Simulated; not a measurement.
Z-matrix (Å, degrees):
```
Ge
Ge 1 2.4614
Ge 2 2.4612 1 109.23
H 3 1.5621 2 108.54 1 179.91
Ge 3 2.4538 4 109.71 2 -123.00
H 5 1.5529 3 112.27 4 50.62
H 5 1.5597 6 107.91 3 118.22
Ge 5 2.4538 6 112.41 7 118.29
H 8 1.5622 5 109.66 6 -50.76
Ge 8 2.4535 9 109.75 5 113.31
H 10 1.5528 8 112.34 9 50.93
H 10 1.5598 11 107.91 8 118.16
Ge 10 2.4539 11 112.24 12 118.26
H 13 1.5603 10 109.78 11 -50.47
Ge 13 2.4532 14 110.01 10 114.05
H 15 1.5528 13 112.31 14 51.10
H 15 1.5597 16 107.85 13 118.26
H 16 2.1585 15 134.42 17 -178.82
Ge 18 1.5509 16 133.08 15 -1.01
H 19 1.5587 18 108.45 16 -178.95
Ge 19 2.4580 18 112.77 16 61.74
H 21 1.5619 19 109.24 18 51.45
Ge 21 2.4543 22 109.63 2 123.57
H 23 1.5525 21 112.14 22 -51.20
H 23 1.5596 24 107.96 21 -118.33
Ge 23 2.4543 24 112.12 25 -118.31
H 26 1.5619 23 109.63 24 51.20
Ge 26 2.4580 27 109.23 23 -113.24
H 28 1.5509 26 112.79 27 -51.45
H 28 1.5587 29 108.46 26 -119.31
H 29 2.1584 28 133.08 30 179.06
Ge 31 1.5528 29 134.42 28 0.83
H 32 1.5597 31 107.86 29 178.94
Ge 32 2.4533 31 112.31 29 -62.81
H 34 1.5603 32 110.02 31 -51.11
Ge 34 2.4539 35 109.78 32 114.05
H 36 1.5528 34 112.25 35 50.46
H 36 1.5597 37 107.90 11 -179.77
Ge 36 2.4536 37 112.34 11 -61.61
H 39 1.5622 36 109.75 37 -50.91
Ge 39 2.4538 40 109.67 36 113.31
H 41 1.5529 39 112.41 40 50.74
H 41 1.5597 42 107.90 39 118.30
Ge 41 2.4537 42 112.28 43 118.20
H 44 1.5621 41 109.71 42 -50.60
Ge 19 2.4586 18 112.78 16 -59.87
F 46 1.7869 19 108.35 18 -51.15
Ge 13 2.4600 14 108.67 10 -122.60
Ge 44 2.4612 45 108.53 32 123.22
Ge 8 2.4613 9 108.53 5 -123.31
Ge 49 2.4614 44 109.93 45 60.37
H 51 1.5621 49 108.51 44 -60.39
Ge 51 2.4538 52 109.76 49 -123.35
H 53 1.5528 51 112.43 52 50.82
H 53 1.5597 54 107.91 42 179.33
Ge 53 2.4537 54 112.38 42 -62.31
H 56 1.5620 53 109.70 54 -50.62
Ge 56 2.4537 57 109.70 50 -123.19
H 58 1.5528 56 112.39 57 50.63
H 58 1.5597 59 107.92 6 -179.37
Ge 58 2.4538 59 112.42 6 -61.19
H 61 1.5621 58 109.77 59 -50.82
Ge 51 2.4539 52 109.70 49 123.34
H 63 1.5528 51 112.42 52 -50.34
H 63 1.5598 64 107.90 24 179.98
```
Charge 0, multiplicity 1.

Question: Predict the HOMO–LUMO gap, HOMO, vertical ionisation energy (Delta-SCF), total energy and dipole moment from the program with PBE-D3(BJ)/def2-SVP.

Answer: 
```
Property                                         Value
--------------------------------------  --------------
HOMO–LUMO gap                                  3.60 eV
HOMO                                          -5.95 eV
vertical ionisation energy (Delta-SCF)         7.26 eV
total energy                            -60338.0338 Ha
dipole moment                                   1.99 D
```
